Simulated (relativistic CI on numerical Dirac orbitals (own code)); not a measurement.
## Calculated levels, Fm I

Calculated at this level of theory: Dirac-Coulomb-Breit CI, separate exchange-only KLI orbitals for each configuration, model QED (radiative potential, 1s self-energy scaled to tabulated hydrogen-like ionisation energies), valence Slater integrals scaled by 0.85, P86 correlation estimate, and configurations built on the next ion tied to the tabulated ionisation energy (semi-empirical) (own radial code, finite nucleus).

Configuration list (outside the closed core [Rn]): 5f¹²7s², 5f¹²7s7d, 5f¹²7s8s, 5f¹²7s8p, 5f¹²7s7p, 5f¹²7s8d, 5f¹²7s9s, 5f¹²7s7f, 5f¹²7s8f, 5f¹²7p², 5f¹²6d², 5f¹²7s6d, 5f¹³7s, 5f¹¹7s²6d, 5f¹³7p, 5f¹²6d7p, 5f¹¹7s²7p, 5f¹²7s6f, 5f¹⁴, 5f¹²7s9p, 5f¹³6d, 5f¹²7s5g, 5f¹¹7s²8p, 5f¹²7d². Levels of other configurations are missing.

The lowest level is 5f¹²7s² ³H6, with 93 % of that term; Hund's rules for 5f¹²7s² give ³H with J = 6, in agreement.

```csv
No.,Configuration,Term,J,E (cm⁻¹),%,Next component (%),Landé g
1,5f¹²7s²,³H,6,0.0,93,3 5f¹²7p² ³H,1.161
2,5f¹²7s²,³F,4,3303.0,58,33 ¹G,1.141
3,5f¹²7s²,¹D,2,12598.5,45,37 ³F,0.941
4,5f¹²7s²,³H,5,13188.7,95,3 5f¹²7p² ³H,1.032
5,5f¹¹7s²6d‡,⁵G°,6,14337.9,70,14 ⁵H°,1.286
6,5f¹¹7s²6d‡,⁵H°,7,15384.0,70,15 ⁵I°,1.243
7,5f¹¹7s²6d‡,³L°,9,16168.6,48,26 ⁵L°,1.124
8,5f¹²7s²,³H,4,16659.1,34,32 ³F,1.012
9,5f¹¹7s²6d‡,⁵I°,8,17154.2,47,24 ⁵K°,1.182
10,5f¹¹7s²6d‡,⁵L°,10,17369.9,89,10 ³M°,1.188
11,5f¹²7s7p,⁵G°,6,17423.5,66,15 ⁵H°,1.276
12,5f¹²7s²,³F,3,17592.8,95,3 5f¹²7p² ³F,1.083
13,5f¹¹7s²7p‡,⁵H,7,17602.0,59,23 ³I,1.225
14,5f¹¹7s²7p‡,³K,8,17914.9,48,25 ⁵I,1.152
15,5f¹²7s7p,³I°,6,18641.3,35,23 ¹I°,1.074
16,5f¹¹7s²6d‡,⁵K°,9,18655.7,69,28 ³L°,1.185
17,5f¹²7s7p,³I°,7,18749.7,31,31 ⁵I°,1.188
18,5f¹²7s7p,³G°,5,19074.2,30,20 ⁵G°,1.167
19,5f¹¹7s²6d‡,³K°,8,19758.4,49,35 ⁵I°,1.159
20,5f¹¹7s²6d‡,³G°,5,20166.4,30,24 ⁵G°,1.165
21,5f¹¹7s²6d‡,³I°,7,20682.9,44,14 ⁵H°,1.151
22,5f¹¹7s²6d‡,³H°,6,20791.9,32,19 ⁵H°,1.163
23,5f¹²7s7p,³G°,4,21004.5,24,21 ⁵D°,1.204
24,5f¹²7s7p,⁵I°,8,21901.8,94,3 ³K°,1.246
25,5f¹²7s7p,¹G°,4,22114.4,22,17 ³G°,1.105
26,5f¹²7s7p,³G°,5,22213.0,25,21 ⁵F°,1.198
27,5f¹²7s7p,³F°,3,22430.9,31,22 ³G°,1.070
28,5f¹²7s7p,⁵H°,7,22887.9,62,27 ³I°,1.235
29,5f¹²7s7p,³H°,6,23158.4,44,25 ⁵H°,1.182
30,5f¹¹7s²6d‡,³F°,4,23183.7,27,21 ³G°,1.199
31,5f¹²7s7p,³H°,5,23331.9,26,24 ³G°,1.116
32,5f¹²7s7p,³G°,4,23354.8,42,27 ¹G°,1.024
33,5f¹²7s6d,⁵F,5,23805.6,84,11 ⁵G,1.375
34,5f¹¹7s²6d‡,³G°,5,24392.9,26,19 ⁵F°,1.160
35,5f¹¹7s²7p‡,⁵K,9,24394.4,89,10 ³L,1.210
36,5f¹¹7s²7p‡,³H,6,24758.5,64,20 ⁵H,1.152
37,5f¹¹7s²7p‡,⁵I,8,24786.9,61,32 ³K,1.200
38,5f¹¹7s²7p‡,³I,7,24965.8,54,28 ⁵H,1.173
39,5f¹¹7s²6d‡,³F°,3,25042.4,25,20 ³D°,1.154
40,5f¹²7s6d,⁵K,9,25293.3,95,3 ³L,1.219
41,5f¹¹7s²6d‡,³H°,6,25423.8,26,16 ¹I°,1.109
42,5f¹²7s6d,³F,4,25462.2,40,38 ⁵F,1.260
43,5f¹²7s6d,⁵G,6,25550.1,87,8 ⁵H,1.316
44,5f¹²7s6d,⁵K,8,25715.6,49,45 ³K,1.138
45,5f¹²7s7p,³G°,5,25837.6,30,20 ⁵F°,1.181
46,5f¹²7s7p,⁵G°,6,25855.2,57,34 ³H°,1.258
47,5f¹²7s6d,³K,7,26203.9,47,30 ¹K,1.017
48,5f¹²7s7p,³F°,2,26205.5,40,22 ³D°,0.878
49,5f¹²7s7p,³F°,4,26232.1,36,23 ³G°,1.194
50,5f¹¹7s²6d‡,³G°,5,26274.7,22,18 ³H°,1.169
51,5f¹²7s7p,³F°,3,26408.1,27,18 ³D°,1.112
52,5f¹²7s7p,³G°,5,26409.2,58,11 5f¹¹7s²6d ³G°,1.181
53,5f¹²7s7p,³H°,6,26506.0,46,13 5f¹¹7s²6d ³H°,1.142
54,5f¹²7s²,³P,2,26609.9,49,39 ³F,1.137
55,5f¹¹7s²7p‡,³F,4,26895.3,30,17 ⁵D,1.180
56,5f¹¹7s²6d‡,³I°,7,26903.0,29,24 5f¹²7s7p ³I°,1.147
57,5f¹¹7s²7p‡,³G,5,26946.2,18,18 5f¹²7s6d ³G,1.149
58,5f¹¹7s²6d‡,³F°,4,27037.1,25,24 ³G°,1.117
59,5f¹²7s6d,⁵H,7,27065.4,76,14 ⁵I,1.256
60,5f¹¹7s²6d‡,³H°,6,27085.7,32,23 ³I°,1.141
61,5f¹²7s6d,⁵I,8,27096.8,87,10 ³K,1.236
62,5f¹²7s6d,³G,5,27294.2,26,18 ⁵G,1.160
63,5f¹²7s6d,³F,3,27517.2,44,21 ¹F,1.073
64,5f¹²7s7p,³I°,7,27586.8,32,12 5f¹¹7s²6d ⁵K°,1.083
65,5f¹²7s6d,³H,6,27617.0,42,32 ⁵H,1.157
66,5f¹²7s²,³P,0,27794.9,72,18 ¹S,
67,5f¹²7s6d,³I,7,27822.7,49,31 ⁵I,1.154
68,5f¹¹7s²6d‡,³K°,7,27969.4,27,25 ³I°,1.096
69,5f¹¹7s²6d‡,³G°,5,28009.6,29,23 ⁵H°,1.140
70,5f¹¹7s²6d‡,³F°,2,28038.8,33,24 ³D°,0.949
```

Energies count from the lowest computed level; ° marks odd parity. ‡ marks configurations that were not tied to measured data.

The mean weight of the leading LS term, summed over parents, in these 70 levels is 48 %, and that of the leading jj configuration (from the same eigenvectors) 75 %, so jj coupling describes them better and the LS labels are nominal.

Configurations that consist of the next ion and one excited electron were tied to the tabulated ionisation energy; Rydberg ones are usually within 1,000 to 3,000 cm⁻¹ and the lowest ones within about 6,000 (9,000 in d shells), while levels on excited terms of the next ion carry the error of that term, and the other configurations can be misplaced by 10,000 cm⁻¹ or more. Rates follow the energies as ν³ (E1, M1) or ν⁵ (E2), so rates, branching and lifetimes can be off by large factors. The fine structure of a lone outer electron comes out too small, for d and f at times inverted, and misplaced configurations move strength between like terms.

LS names give the leading component of a level, which can be under half, so a name can repeat, a term be missing and a line seem to break the LS rules.

Timing: the run behind this took 16 s on one thread (processor not recorded).
